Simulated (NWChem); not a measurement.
System meant: Al2Cl6; SMILES of its parts [Cl][Al]([Cl])[Cl].[Cl][Al]([Cl])[Cl]

Input file for NWChem:

```
start job
memory heap 200 mb stack 900 mb global 1100 mb
geometry units angstroms noautoz
  Al     0.000000     1.607595     0.000000
  Al     0.000000    -1.607595     0.000000
  Cl     0.000000     0.000000     1.622768
  Cl     1.826829     2.610339     0.000000
  Cl    -1.826829     2.610339     0.000000
  Cl     0.000000     0.000000    -1.622768
  Cl     1.826829    -2.610339     0.000000
  Cl    -1.826829    -2.610339     0.000000
end
basis spherical
  * library def2-svp
end
dft
  odft
  mult 2
  xc xpbe96 cpbe96
  iterations 150
  mulliken
end
task dft energy
```

End of the output:

```
 Summary of "ao basis" -> "" (spherical)
 ------------------------------------------------------------------------------
       Tag                 Description            Shells   Functions and Types
 ---------------- ------------------------------  ------  ---------------------
 *                          def2-svp                  on all atoms

  pbe96 is a nonlocal functional; adding pw91lda local functional.

                                 NWChem DFT Module
                                 -----------------

 Summary of "ao basis" -> "ao basis" (spherical)
 ------------------------------------------------------------------------------
       Tag                 Description            Shells   Functions and Types
 ---------------- ------------------------------  ------  ---------------------
 Al                         def2-svp                 8       18   4s3p1d
 Cl                         def2-svp                 8       18   4s3p1d

 Summary of "ao basis" -> "ao basis" (spherical)
 ------------------------------------------------------------------------------
       Tag                 Description            Shells   Functions and Types
 ---------------- ------------------------------  ------  ---------------------
 Al                         def2-svp                 8       18   4s3p1d
 Cl                         def2-svp                 8       18   4s3p1d

      Symmetry analysis of basis
      --------------------------

        ag         31
        au          7
        b1g        18
        b1u        18
        b2g        10
        b2u        26
        b3g        13
        b3u        21

  number of electrons :                  128
  multiplicity        :                    2
 ------------------------------------------------------------------------
  no. of electrons and multiplicity not compatible                 128
 ------------------------------------------------------------------------
 ------------------------------------------------------------------------
  current input line :
    23: task dft energy
 ------------------------------------------------------------------------
 ------------------------------------------------------------------------
 There is an error in the input file
 ------------------------------------------------------------------------
 For more information see the NWChem manual at https://nwchemgit.github.io

0: no. of electrons and multiplicity not compatible:Received an Error in Communication
```

Task: Can this run be used? If not, why, and what is the fix?

Result: The program refused the input. Cause: the multiplicity doesn't fit the number of electrons (an even count wants an odd multiplicity, and the reverse). This input runs:
```
start job
memory heap 200 mb stack 900 mb global 1100 mb
geometry units angstroms noautoz
  Al     0.000000     1.607595     0.000000
  Al     0.000000    -1.607595     0.000000
  Cl     0.000000     0.000000     1.622768
  Cl     1.826829     2.610339     0.000000
  Cl    -1.826829     2.610339     0.000000
  Cl     0.000000     0.000000    -1.622768
  Cl     1.826829    -2.610339     0.000000
  Cl    -1.826829    -2.610339     0.000000
end
basis spherical
  * library def2-svp
end
dft
  xc xpbe96 cpbe96
  iterations 150
  mulliken
end
task dft energy
```
It converges to -3244.09870 Ha (PBE/def2-SVP).
